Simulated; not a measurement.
All-electron atom: Md40+ in [Kr] 4d10 4f14 5s1.

Method: Dirac Kohn-Sham, revPBE, spin-unpolarised, spherical densities, finite nucleus; Fermi nuclear charge, rms radius 5.89 fm (estimated from 0.836 A^(1/3) + 0.57 fm); computed with a radial shooting solver on a logarithmic mesh with Libxc functionals.

Energy parts (Ry):
part                        energy
total                  -69959.2951
kinetic                 91068.0051
electron-nucleus      -178882.8326
Hartree                 18886.8486
exchange-correlation    -1031.3163

Orbitals (lengths in bohr, moments of r in powers of bohr; <r^-3> diverges for s and p1/2):
orbital  occ.  eigenvalue (Ry)      <r>  <r^-3>
1s1/2       2        -10820.04  0.01181       -
2s1/2       2        -2180.287  0.04863       -
2p1/2       2        -2116.443  0.03875       -
2p3/2       4        -1663.332  0.05028   49940
3s1/2       2        -640.7123   0.1271       -
3p1/2       2        -610.8081   0.1185       -
3p3/2       4        -503.3764   0.1390   12990
3d3/2       4        -456.5043   0.1191    2337
3d5/2       6        -435.9557   0.1250    1692
4s1/2       2        -242.0438   0.2714       -
4p1/2       2        -227.9882   0.2677       -
4p3/2       4        -197.8093   0.3044    3744
4d3/2       4        -175.6760   0.2960   651.7
4d5/2       6        -170.2252   0.3061   459.4
4f5/2       6        -141.2948   0.2843   122.5
4f7/2       8        -139.7144   0.2889   113.4
5s1/2       1        -121.7005   0.5084       -
5p1/2       0        -115.3570   0.5142       -
5p3/2       0        -104.8670   0.5660    1353
5d3/2       0        -94.98924   0.5778   232.3
5d5/2       0        -93.05203   0.5909   165.5
5f5/2       0        -80.94674   0.6029   42.73
5f7/2       0        -80.39045   0.6082   39.78
6s1/2       0        -74.26958   0.8201       -

The highest occupied level is 5s1/2 at -1655.8 eV. The electron density at the nucleus is 1.327e+07 e/bohr^3.

The run behind this took 0.13 s on one thread (processor not recorded).
